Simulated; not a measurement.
Input (CCSD(T)/aug-cc-pV(D+d)Z): A basis named .json is the Basis Set Exchange file of that set.

Input:
```yaml
crystal:
  periodic: [false, false, false]
  atoms:
    - {symbol: P, position_ang: [1.05371992, -0.04559710, 0.53336622]}
    - {symbol: P, position_ang: [-0.95159722, 0.07206098, -0.38132630]}
    - {symbol: H, position_ang: [1.62055299, 0.60298414, -0.59471627]}
    - {symbol: H, position_ang: [1.23148554, -1.35161609, 0.00682918]}
    - {symbol: H, position_ang: [-1.85932400, -0.71480818, 0.33747934]}
    - {symbol: H, position_ang: [-1.44211500, 1.38116975, -0.30757635]}
    - {symbol: H, position_ang: [-1.08243994, -0.31468783, -1.72261470]}
basis:
  gaussian:
    orbitals: aug-cc-pV_D+d_Z.json
total_charge: 1
magnetization: {spin_polarized: false}
correlation: {method: ccsd_t, electrons: outside_noble_gas}
output: {forces: true}
```

Output:

```
WARN dft: RAYON_NUM_THREADS=1 ignored (pool sized by the plan → 1); use --threads N
Functional definition: HF
integrals: 0.17 GiB planned
1065 factors; integrals over basis functions are off by at most 1.1e-3 eV
mean field: 0.34 GiB planned
mean field evaluation 1: about -18615.0311 eV, gradient 1.6e1 eV
mean field evaluation 2: about -18615.0584 eV, gradient 1.6e1 eV
mean field evaluation 4: about -18616.3651 eV, gradient 1.7e0 eV
mean field evaluation 8: about -18616.3856 eV, gradient 8.3e-2 eV
mean field evaluation 16: about -18616.3474 eV, gradient 3.4e-1 eV
mean field -18616.38564091 eV, -684.1395536640 hartree, gradient 2.2e-6 eV, S^2 0.000000; 0 other end points of the search recorded, 0 dependent functions left out
10 core orbitals not correlated
reference -18616.38564091 eV, -684.1395536640 hartree; 7, 7 occupied and 92, 92 virtual orbitals, 1065 factors
densities: 0.65 GiB planned
second order -6.97991806 eV of doubles, -0.00000000 eV of singles
coupled cluster: 0.43 GiB planned
cycle   1  -7.94461314 eV  change   -9.6e-1 eV  update   7.6e-2
cycle   2  -8.29292918 eV  change   -3.5e-1 eV  update   2.6e-2
cycle   3  -8.31654907 eV  change   -2.4e-2 eV  update   7.2e-3
cycle   4  -8.31407278 eV  change    2.5e-3 eV  update   2.5e-3
cycle   5  -8.31320978 eV  change    8.6e-4 eV  update   7.4e-4
cycle   6  -8.31309359 eV  change    1.2e-4 eV  update   2.6e-4
cycle   7  -8.31310493 eV  change   -1.1e-5 eV  update   8.8e-5
cycle   8  -8.31311842 eV  change   -1.3e-5 eV  update   3.1e-5
cycle   9  -8.31311526 eV  change    3.2e-6 eV  update   1.1e-5
cycle  10  -8.31311480 eV  change    4.6e-7 eV  update   3.3e-6
perturbative correction -0.26773420 eV, -0.0098390505 hartree
the calculation of the forces begins
Total energy: -18624.96648992 eV, -684.4548940487 hartree
Atom 0 at     1.053720    -0.045597     0.533366 Å, force     0.128070     0.082022     0.349347 eV/Å
Atom 1 at    -0.951597     0.072061    -0.381326 Å, force    -0.067280    -0.002548    -0.051793 eV/Å
Atom 2 at     1.620553     0.602984    -0.594716 Å, force     0.081898     0.091262    -0.169360 eV/Å
Atom 3 at     1.231486    -1.351616     0.006829 Å, force     0.025855    -0.190288    -0.082711 eV/Å
Atom 4 at    -1.859324    -0.714808     0.337479 Å, force    -0.121569    -0.118170     0.109086 eV/Å
Atom 5 at    -1.442115     1.381170    -0.307576 Å, force    -0.059821     0.192039     0.013616 eV/Å
Atom 6 at    -1.082440    -0.314688    -1.722615 Å, force     0.012847    -0.054317    -0.168185 eV/Å
Dipole moment:    -0.373459    -0.013112    -0.284151 e Å
```
